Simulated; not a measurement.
Pb4+, 78 electrons, occupied as [Xe] 4f14 5d10. Method: Dirac Kohn-Sham, PBE, spin-unpolarised, spherical densities, finite nucleus; Fermi nuclear charge, rms radius 5.5012 fm; computed with a radial shooting solver on a logarithmic mesh with Libxc functionals.

Normalised radial functions P(r) = r R(r) (large component), r in bohr:

r           5s1/2    6s1/2
0.001735   0.1376   0.0557
0.002716   0.1781   0.0722
0.004251   0.2160   0.0875
0.006653   0.2328   0.0943
0.01033    0.1963   0.0795
0.01617    0.0658   0.0266
0.02531   -0.1604  -0.0651
0.03961   -0.3498  -0.1417
0.062     -0.2103  -0.0844
0.09704    0.3160   0.1291
0.1507     0.4387   0.1744
0.2358    -0.4185  -0.1762
0.3691    -0.5587  -0.1993
0.5777     0.8247   0.3638
0.9043     1.2256   0.2002
1.404      0.4512  -0.6342
2.198      0.0452  -0.7661
3.44       0.0008  -0.2589
5.384      0.0000  -0.0196

5s1/2: eigenvalue -184.90 eV, 4 radial nodes at r = 0.0187, 0.0756, 0.196, 0.452 bohr, <r> = 0.854 bohr, 90 % of the charge inside 1.22 bohr. 6s1/2 (empty): eigenvalue -47.969 eV, 5 radial nodes at r = 0.0187, 0.0754, 0.194, 0.437, 1.01 bohr, <r> = 2.03 bohr, 90 % of the charge inside 2.88 bohr.

Time and hardware: the calculation behind this needed 0.19 s of wall time on one thread (processor not recorded).
